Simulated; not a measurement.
Results of a calculation; reference values are marked as such.
Pd, 46 electrons, occupied as [Kr] 4d10 (the NIST ground configuration). Level of theory: scalar-relativistic Kohn-Sham, LDA (Slater exchange, Perdew-Wang correlation), spin-polarised, spherical densities, point nucleus (a radial shooting solver on a logarithmic mesh with Libxc functionals).

Unscreened Slater integrals over Kohn-Sham orbitals (eV). They are taken over the spin-up orbitals.

integral    value
F0(4d,4d)  15.854
F2(4d,4d)  7.5274
F4(4d,4d)  4.8146
F0(4d,4p)  18.764
F2(4d,4p)  8.7795
G1(4d,4p)  10.870
G3(4d,4p)  6.5670
F0(4d,4s)  19.348
G2(4d,4s)  7.7973
F0(4d,3d)  22.331
F2(4d,3d)  3.9031
F4(4d,3d)  1.6738
G0(4d,3d)  1.2020
G2(4d,3d)  1.3797
G4(4d,3d)  1.0461
F0(4p,4p)  23.492
F2(4p,4p)  12.251
F0(4p,4s)  24.588
G1(4p,4s)  16.617
F0(4p,3d)  30.572
F2(4p,3d)  7.1629
G1(4p,3d)  2.2717
G3(4p,3d)  2.2123
F0(4s,4s)  25.865
F0(4s,3d)  33.059
G2(4s,3d)  2.6873
F0(3d,3d)  69.151
F2(3d,3d)  34.338
F4(3d,3d)  21.878

Run time: the run behind this took 0.3 s (wall time) on one thread (processor not recorded).
